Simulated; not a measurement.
Rg10+, 101 electrons, occupied as [Rn] 5f(5/2: 6, 7/2: 7) 6d(3/2: 2, 5/2: 0) (not the ground configuration). Method: Dirac Kohn-Sham, PBE, spin-unpolarised, spherical densities, finite nucleus; Fermi nuclear charge, rms radius 6.05 fm (estimated from 0.836 A^(1/3) + 0.57 fm); computed with a radial shooting solver on a logarithmic mesh with Libxc functionals.

Radial electron density D(r) = 4 pi r^2 rho(r):

| r (bohr) | D(r) (e/bohr) |
|---|---|
| 0.00108 | 75.30 |
| 0.001452 | 99.15 |
| 0.001936 | 125.7 |
| 0.002582 | 153.6 |
| 0.003472 | 179.4 |
| 0.00463 | 196.2 |
| 0.006225 | 199.6 |
| 0.008303 | 188.8 |
| 0.01116 | 172.3 |
| 0.01489 | 168.4 |
| 0.01986 | 188.6 |
| 0.0267 | 218.7 |
| 0.03561 | 220.1 |
| 0.04788 | 191.8 |
| 0.06386 | 193.7 |
| 0.08517 | 226.4 |
| 0.1145 | 200.3 |
| 0.1527 | 157.2 |
| 0.2053 | 176.7 |
| 0.2739 | 141.3 |
| 0.3653 | 78.11 |
| 0.4911 | 72.40 |
| 0.655 | 57.11 |
| 0.8806 | 32.04 |
| 1.175 | 15.67 |
| 1.579 | 4.593 |
| 2.106 | 0.6384 |
| 2.809 | 0.03158 |
| 3.777 | 0.0003218 |

D(r) has 5 maxima, at r = 0.00575, 0.0311, 0.0901, 0.214, 0.487 bohr, and minima at 0.0136, 0.0549, 0.156, 0.425 bohr, inside which lie 2.24, 10.55, 30.40, 63.82 electrons.

Run time: the run behind this took 0.24 s of wall time on one thread (processor not recorded).
